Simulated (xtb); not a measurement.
xtb input:

```bash
xtb mol.xyz --gfn 2 --ohess tight --chrg 1 --uhf 1
```
mol.xyz:
```
3

Zn    -0.02158562    -0.00199075    -0.00474283
I     -0.21938836     1.93433276    -1.51067070
I      0.25529377    -1.91832990     1.54330495
```

**Question.** What final total energy does it print?

**Answer.** -7.72768 Eh (GFN2-xTB).
